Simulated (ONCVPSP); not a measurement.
## Scattering properties, ONCV potential for Ga

| Property | Result |
| --- | --- |
| Element | Ga (Z = 31) |
| Generator | ONCVPSP 4.0.1 |
| Type | optimised norm-conserving Vanderbilt (ONCV) |
| Functional | PBE |
| Relativity | fully relativistic |
| Frozen core | [Ne] |
| Valence charge | 21 |
| Reference configuration | 3s2 3p6 3d10 4s2 4p1 |
| Partial waves | 3s+4s: rc 0.90 bohr, ncon 3, nbas 6, qcut 10.9 1/bohr, 2 projectors; 3p+4p: rc 1.15 bohr, ncon 3, nbas 6, qcut 9.3 1/bohr, 2 projectors; 3d: rc 1.00 bohr, ncon 5, nbas 9, qcut 12.9 1/bohr, 2 projectors, debl 0.2 Ha; f scattering state at 0.35 Ha: rc 0.85 bohr, ncon 4, nbas 8, qcut 13 1/bohr, 1 projector |
| Local potential | polynomial inside 0.80 bohr (lpopt 5, dvloc0 1 Ha) |
| Core correction | Teter function fitted to the true core (icmod 2), fcfact 0.45 |

Open shells are filled in proportion to 2j + 1.

In the d channel the program set the typed energies aside and used -0.697, 0.250 Ha (j = l + 1/2; the other j can differ).

The phase is arctan(r·R′/R) of the radial function R(r), unwrapped; energies in Ha, scanned from -7 to 5 Ha. A pole is an energy at which the radial function vanishes at the test radius. The pseudo phase is shifted by a multiple of π to meet the all-electron one at the reference energy, and phase errors are pseudo minus all-electron; the curves can meet again beyond the range given. Levels narrower than the energy grid can be missing from the lists of poles.

```tsv
channel	radius (bohr)	reference energy (Ha)	poles, all-electron	poles, pseudo	unbroken range about the reference energy with phases within 0.05 rad	phase error 1 Ha above the reference energy (rad)
s	0.92	-0.33	-2.81	-2.81	the whole range	-0.000
p3/2	1.17	-0.09	-2.84	-2.84	the whole range	+0.000
p1/2	1.17	-0.10	-3.01	-3.01	the whole range	+0.001
d5/2	1.01	-0.70	1.00	1.00	the whole range	-0.000
d3/2	1.01	-0.71	0.97	0.97	the whole range	-0.000
f7/2	0.86	0.35	none	none	the whole range	+0.000
f5/2	0.86	0.35	none	none	the whole range	+0.000
```

Phases in the p1/2 channel:

```json
{"E (Ha)": "-6.96", "all-electron": "1.153", "pseudo": "1.154"}
{"E (Ha)": "-6.32", "all-electron": "1.077", "pseudo": "1.079"}
{"E (Ha)": "-5.68", "all-electron": "0.937", "pseudo": "0.939"}
{"E (Ha)": "-5.04", "all-electron": "0.585", "pseudo": "0.587"}
{"E (Ha)": "-4.40", "all-electron": "-0.467", "pseudo": "-0.466"}
{"E (Ha)": "-3.76", "all-electron": "-1.278", "pseudo": "-1.278"}
{"E (Ha)": "-3.12", "all-electron": "-1.544", "pseudo": "-1.544"}
{"E (Ha)": "-2.48", "all-electron": "-1.673", "pseudo": "-1.673"}
{"E (Ha)": "-1.84", "all-electron": "-1.762", "pseudo": "-1.762"}
{"E (Ha)": "-1.20", "all-electron": "-1.838", "pseudo": "-1.838"}
{"E (Ha)": "-0.56", "all-electron": "-1.917", "pseudo": "-1.917"}
{"E (Ha)": "0.08", "all-electron": "-2.011", "pseudo": "-2.011"}
{"E (Ha)": "0.72", "all-electron": "-2.137", "pseudo": "-2.136"}
{"E (Ha)": "1.36", "all-electron": "-2.321", "pseudo": "-2.320"}
{"E (Ha)": "2.00", "all-electron": "-2.612", "pseudo": "-2.606"}
{"E (Ha)": "2.64", "all-electron": "-3.048", "pseudo": "-3.031"}
{"E (Ha)": "3.28", "all-electron": "-3.537", "pseudo": "-3.511"}
{"E (Ha)": "3.92", "all-electron": "-3.908", "pseudo": "-3.881"}
{"E (Ha)": "4.56", "all-electron": "-4.141", "pseudo": "-4.116"}
```

The ONCVPSP run behind this took 8.2 s (wall time) on one thread (processor not recorded).
